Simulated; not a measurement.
One molecule, several partners

C₂H₄ (SMILES C=C) beside different partners, each pair relaxed from a docking trial to one local arrangement, named by its closest contact against the van der Waals radii; a more strongly bound one may exist. Pairs that react, share a proton or have a doubtful reference are left out. Counterpoise interaction energies from the frozen fragments; negative means bound. Gas-phase electronic energies, without zero-point energy, by CCSD(T) at an estimated basis limit (MP2 extrapolated from triple and quadruple zeta, plus CCSD(T) − MP2 in triple zeta); the program, def2-TZVPPD and QZVPPD, frozen cores, core potentials past krypton, on PBE0-D4/def2-TZVP (TZVPD for anions) structures. Extrapolation: Hartree–Fock as exp(−7.88 √X), correlation as X^−2.97.

```tsv
partner	closest contact, atom of C₂H₄ first (Å)	Hartree–Fock limit (kJ/mol)	interaction energy (kJ/mol)
OH⁻	H···O 1.79	-35.1	?
SbH₃	C···Sb 3.63	3.5	-7.4
SiH₄	C···Si 3.70	3.4	-5.5
H₂Te	C···Te 3.54	4.2	-8.8
C₂F₄ (SMILES FC(F)=C(F)F)	C···C 3.55	2.5	-7.3
```

Problem. What is the interaction energy with OH⁻? (Judge from chemistry; the value comes from the calculation.)

Solution. Computed: -43.7 kJ/mol. It counts from the two fragments frozen as in the pair.

T1 diagnostic: at most 0.026. The filled d shells of Sb, Te are correlated in sets not built for that, so values that involve them are less sure.

For scale, one of the runs: CCSD(T)/def2-TZVPPD, 376 basis functions, launched by `dft run in.yaml --threads 2 --pin off --events-out ev --progress --plain --max-ram 32768MiB --backend cuda --devices 0, --max-vram 18GiB`. The run took 31 s on 2 CPU threads of an AMD EPYC 7R13 and a share of one NVIDIA H100 (shared host), with 0.89 GiB of host memory at its peak.
